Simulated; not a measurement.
Ligand exchange: InH2(CH3) + GeH3Cl → InH2Cl + GeH3(CH3)

Species: InH2(CH3), singlet; GeH3Cl (chlorogermane) `[Cl][GeH3]`, singlet; InH2Cl `[Cl][InH2]`, singlet; GeH3(CH3) (methyl germane), singlet. The partners trade CH3 for Cl: In–CH3 and Ge–Cl bonds give way to In–Cl and Ge–CH3.

Shapes, held fixed at every level: PBE0-D4/def2-TZVP. Programs: an electronic-structure code. Electronic energies: no zero-point or thermal term.

```json
{"level": "HF/def2-TZVPP", "kind": "Hartree–Fock", "ΔE (kJ/mol)": "-75.9", "less CCSD(T)/def2-TZVPP": "-7.1", "core time (sum over the molecules)": "–"}
{"level": "SPW92/def2-TZVPP", "kind": "LDA", "ΔE (kJ/mol)": "-69.5", "less CCSD(T)/def2-TZVPP": "-0.7", "core time (sum over the molecules)": "8.1 s"}
{"level": "PBE-D4/def2-TZVPP", "kind": "GGA", "ΔE (kJ/mol)": "-68.5", "less CCSD(T)/def2-TZVPP": "+0.3", "core time (sum over the molecules)": "16 s"}
{"level": "BHLYP-D4/def2-TZVPP", "kind": "global hybrid", "ΔE (kJ/mol)": "-72.7", "less CCSD(T)/def2-TZVPP": "-3.9", "core time (sum over the molecules)": "17 s"}
{"level": "r2SCAN0-D4/def2-TZVPP", "kind": "global hybrid", "ΔE (kJ/mol)": "-73.2", "less CCSD(T)/def2-TZVPP": "-4.4", "core time (sum over the molecules)": "30 s"}
{"level": "wB97M-V/def2-TZVPP", "kind": "range-separated hybrid", "ΔE (kJ/mol)": "-68.6", "less CCSD(T)/def2-TZVPP": "+0.2", "core time (sum over the molecules)": "60 s"}
{"level": "wB97X-V/def2-TZVPP", "kind": "range-separated hybrid", "ΔE (kJ/mol)": "-69.9", "less CCSD(T)/def2-TZVPP": "-1.1", "core time (sum over the molecules)": "47 s"}
{"level": "CCSD(T)/def2-TZVPP", "kind": "coupled cluster or CI", "ΔE (kJ/mol)": "-68.8", "less CCSD(T)/def2-TZVPP": "0.0", "core time (sum over the molecules)": "2.5 min"}
```

The highest level, CCSD(T)/def2-TZVPP, gives ΔE = -68.8 kJ/mol; the levels span -75.9 to -68.5. The column of differences is taken from that level and isn't an error. No measured value is set beside it here. For atoms past krypton def2 sets carry core potentials with scalar relativity. Relativity is left out for Ge. Outer-core shells of Ge, In are correlated, in sets that cover them unevenly. Core time is wall time times threads, on shared x86 and Arm servers, and rough.

Time and hardware: 31 timed runs behind this (inputs of 4 to 8 atoms) took 0.4 to 84 s of wall time each (median 2.9 s), on 2 to 4 threads of Arm Neoverse V1 (where recorded). For example: BHLYP-D4/def2-TZVPP single point (4 runs), 0.85 to 3 s each; PBE-D4/def2-TZVPP single point (4 runs), 0.7 to 2.9 s each; r2SCAN0-D4/def2-TZVPP single point (4 runs), 1.6 to 5.5 s each; wB97M-V/def2-TZVPP single point (4 runs), 3 to 13 s each; PBE0-D4/def2-TZVP vibrational analysis (3 runs), 5.5 to 84 s each; CCSD(T)/def2-TZVPP single point (4 runs), 2 to 36 s each. The times give a sense of scale, and aren't a controlled comparison. Some hosts were shared, and the program was a development build.
